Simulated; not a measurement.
Consider the substitution at a C–Ge bond: `C[CH2][GeH2][Cl]` + `O[SiH3]` → `CCO[SiH3]` + `[Cl][GeH3]`.

Gas-phase electronic energies from the program, PBE0-D4/def2-TZVP geometries. CBS: MP2 limit from def2 TZ/QZ plus the TZ coupled-cluster correction, frozen cores. Functionals use def2-TZVPP. For Ge outer-core shells are correlated without core-valence functions, which leaves a few kJ/mol of doubt a bond. Scalar relativity is left out up to krypton. One conformer a species, not always the lowest.

```
          level  ΔE (kJ/mol)
      revPBE-D4         68.4
     r2SCANh-D4         69.8
        ωB97M-V         69.7
       PBE-QIDH         74.3
           BLYP         60.4
         r2SCAN         68.8
   MP2/def2-SVP         61.3
CCSD/def2-TZVPP         72.0
```

(1) What does CCSD(T)/CBS give? (Best estimate.)

Largest T1 diagnostic among the species: 0.011.

## Answers

(1) The calculation gave: +77.2 kJ/mol. The listed levels differ from it by -8.8, -7.4, -7.5, -2.9, -16.8, -8.4, -15.9, -5.2 kJ/mol.

At CCSD(T), def2-SVP lies −25.6 kJ/mol from the extrapolated value and def2-TZVPP −3.6 kJ/mol. Leaving LDA and LC-ωPBE aside and taking each functional with its dispersion term where it has one, the values, not all of them listed here, spread over 12.0 kJ/mol, from CAM-B3LYP-D4 to PBE-QIDH.

CCSD(T)/CBS has its own doubt, a few kJ/mol and more with outer-core shells, so smaller differences from it don't rank the levels.

Wall-clock times of runs on species here (5 to 12 atoms): revPBE-D4/def2-TZVPP single point (4 runs), 0.75 to 1.9 s each; CAM-B3LYP-D4/def2-TZVPP single point (4 runs), 1.1 to 3.4 s each; B97M-V/def2-TZVPP single point (4 runs), 2.5 to 8.5 s each; PBE0-D4/def2-TZVP vibrational analysis (4 runs), 14 s to 2.3 min each. They ran on 2 to 4 threads of Arm Neoverse V1 (where recorded). Some hosts were shared, and the program was a development build.
